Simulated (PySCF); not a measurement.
**Cf²⁺ (californium, charge +2) across methods**

[Rn] 5f10, one real determinant. Computed with PySCF 2.14 in cc-pVDZ-X2C, with the spin-free X2C one-electron Hamiltonian (Gaussian nucleus).

| method | E (hartree) | mean ε 6p β (eV) | mean ε 5f α (eV) | mean ε 5f β (eV) | Σ⟨r²⟩ (bohr²) | ⟨S²⟩ |
| --- | --- | --- | --- | --- | --- | --- |
| UHF | -32934.82266 | -43.269 | -26.543 | -23.456 | 53.34 | 6.007 |
| PBE0 | -32944.17 | -39.433 | -21.140 | -19.050 | 53.69 | 6.003 |
| LDA | -32926.18 | -38.138 | -19.239 | -17.287 | 54.01 | 6.002 |
| PBE | -32945.24 | -37.728 | -19.044 | -17.225 | 53.98 | 6.002 |
| r2SCAN | -32943.98 | -38.171 | -19.161 | -17.365 | 53.73 | 6.003 |

⟨L²⟩ = 34.03 against 42 for a pure I term, so this real determinant mixes terms. Spin-orbit coupling, absent here, splits the open shell strongly.
